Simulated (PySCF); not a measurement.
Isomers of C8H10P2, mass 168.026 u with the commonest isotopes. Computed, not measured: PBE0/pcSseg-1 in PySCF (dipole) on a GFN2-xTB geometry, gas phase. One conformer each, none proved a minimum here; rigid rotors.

Task: Order these by radius of gyration √(Σ m r²/M), largest first.
A. `[CH3:1][c:2]1[p:3][cH:4][p:5][cH:6][c:7]1[CH:8]1[CH2:9][CH2:10]1` with C6–C7–C8–C9 106°
B. `[CH3:1][c:2]1[cH:3][p:4][c:5]([CH:6]2[CH2:7][CH2:8]2)[cH:9][p:10]1` with P4–C5–C6–C7 -34°
C. `[PH2:1][P:2]1[CH2:3][CH2:4][c:5]2[cH:6][cH:7][cH:8][cH:9][c:10]21` with H–P1–P2–C3 98° and -170°, P1–P2–C3–C4 71°, P2–C3–C4–C5 31°, C3–C4–C5–C6 160°, P1–P2–C10–C9 97°
D. `[CH3:1][c:2]1[p:3][cH:4][cH:5][p:6][c:7]1[CH:8]1[CH2:9][CH2:10]1` with P6–C7–C8–C9 -95°
E. `[CH3:1][c:2]1[cH:3][p:4][c:5]([CH:6]2[CH2:7][CH2:8]2)[p:9][cH:10]1` with P4–C5–C6–C7 145°

Result: B (2.436 Å), E (2.395 Å), A (2.350 Å), D (2.291 Å), C (2.240 Å).

Task: Order these by rotational constant A, smallest first.
A. `[CH3:1][c:2]1[cH:3][p:4][c:5]([CH:6]2[CH2:7][CH2:8]2)[p:9][cH:10]1` with P4–C5–C6–C7 145°
B. `[PH2:1][P:2]1[CH2:3][c:4]2[cH:5][cH:6][cH:7][cH:8][c:9]2[CH2:10]1` with H–P1–P2–C3 -87° and -179°, P1–P2–C3–C4 -73°, P2–C3–C4–C5 162°, C8–C9–C10–P2 -162°, P1–P2–C10–C9 73°
C. `[CH3:1][c:2]1[cH:3][p:4][cH:5][p:6][c:7]1[CH:8]1[CH2:9][CH2:10]1` with P6–C7–C8–C9 -89°
D. `[CH3:1][c:2]1[p:3][cH:4][p:5][cH:6][c:7]1[CH:8]1[CH2:9][CH2:10]1` with C6–C7–C8–C9 106°
E. `[CH3:1][c:2]1[cH:3][p:4][c:5]([CH:6]2[CH2:7][CH2:8]2)[cH:9][p:10]1` with P4–C5–C6–C7 -34°
F. `[CH3:1][c:2]1[p:3][cH:4][cH:5][p:6][c:7]1[CH:8]1[CH2:9][CH2:10]1` with P6–C7–C8–C9 -95°

Result: D (1527 MHz), F (1578 MHz), C (1735 MHz), B (1923 MHz), A (2158 MHz), E (2332 MHz).

Task: Order these by rotational constant B, smallest first.
A. `[CH3:1][c:2]1[cH:3][p:4][cH:5][p:6][c:7]1[CH:8]1[CH2:9][CH2:10]1` with P6–C7–C8–C9 -89°
B. `[PH2:1][P:2]1[CH2:3][c:4]2[cH:5][cH:6][cH:7][cH:8][c:9]2[CH2:10]1` with H–P1–P2–C3 -87° and -179°, P1–P2–C3–C4 -73°, P2–C3–C4–C5 162°, C8–C9–C10–P2 -162°, P1–P2–C10–C9 73°
C. `[CH3:1][c:2]1[p:3][cH:4][cH:5][p:6][c:7]1[CH:8]1[CH2:9][CH2:10]1` with P6–C7–C8–C9 -95°
D. `[CH3:1][c:2]1[p:3][cH:4][p:5][cH:6][c:7]1[CH:8]1[CH2:9][CH2:10]1` with C6–C7–C8–C9 106°
E. `[CH3:1][c:2]1[cH:3][p:4][c:5]([CH:6]2[CH2:7][CH2:8]2)[cH:9][p:10]1` with P4–C5–C6–C7 -34°
F. `[CH3:1][c:2]1[cH:3][p:4][c:5]([CH:6]2[CH2:7][CH2:8]2)[p:9][cH:10]1` with P4–C5–C6–C7 145°

Result: E (630.5 MHz), F (673.1 MHz), B (699.1 MHz), A (784.8 MHz), D (819.6 MHz), C (868.3 MHz).

```json
{"SMILES": "Cc1pcpcc1C1CC1", "point group": "C1", "Ia (u·Å²)": "330.98", "Ib (u·Å²)": "616.65", "Ic (u·Å²)": "908.26", "κ": "-0.46", "μa (D)": "2.50", "μb (D)": "0.44", "μc (D)": "0.25"}
{"SMILES": "Cc1cpc(C2CC2)pc1", "point group": "–", "Ia (u·Å²)": "234.14", "Ib (u·Å²)": "750.86", "Ic (u·Å²)": "942.48", "κ": "-0.83", "μa (D)": "0.95", "μb (D)": "0.30", "μc (D)": "0.07"}
{"SMILES": "Cc1cpcpc1C1CC1", "point group": "C1", "Ia (u·Å²)": "291.27", "Ib (u·Å²)": "643.93", "Ic (u·Å²)": "894.32", "κ": "-0.62", "μa (D)": "1.89", "μb (D)": "1.69", "μc (D)": "0.10"}
{"SMILES": "Cc1pccpc1C1CC1", "point group": "C1", "Ia (u·Å²)": "320.31", "Ib (u·Å²)": "582.06", "Ic (u·Å²)": "862.10", "κ": "-0.43", "μa (D)": "1.02", "μb (D)": "0.62", "μc (D)": "0.06"}
{"SMILES": "Cc1cpc(C2CC2)cp1", "point group": "near Cs", "Ia (u·Å²)": "216.70", "Ib (u·Å²)": "801.58", "Ic (u·Å²)": "975.78", "κ": "-0.88", "μa (D)": "0.45", "μb (D)": "0.10", "μc (D)": "0.01"}
{"SMILES": "PP1Cc2ccccc2C1", "point group": "Cs", "Ia (u·Å²)": "262.76", "Ib (u·Å²)": "722.91", "Ic (u·Å²)": "749.29", "κ": "-0.96", "μa (D)": "0.47", "μb (D)": "0.02", "μc (D)": "0.33"}
{"SMILES": "PP1CCc2ccccc21", "point group": "C1", "Ia (u·Å²)": "286.56", "Ib (u·Å²)": "644.45", "Ic (u·Å²)": "755.05", "κ": "-0.79", "μa (D)": "0.58", "μb (D)": "0.73", "μc (D)": "0.15"}
```

Time and hardware: 7 timed runs behind this (PBE0/pcSseg-1 NMR shielding; inputs of 20 atoms) took 36 s to 2.6 min of wall time each (median 2 min), on one thread of Arm Neoverse V2 (where recorded). Some hosts were shared, so the times are rough.
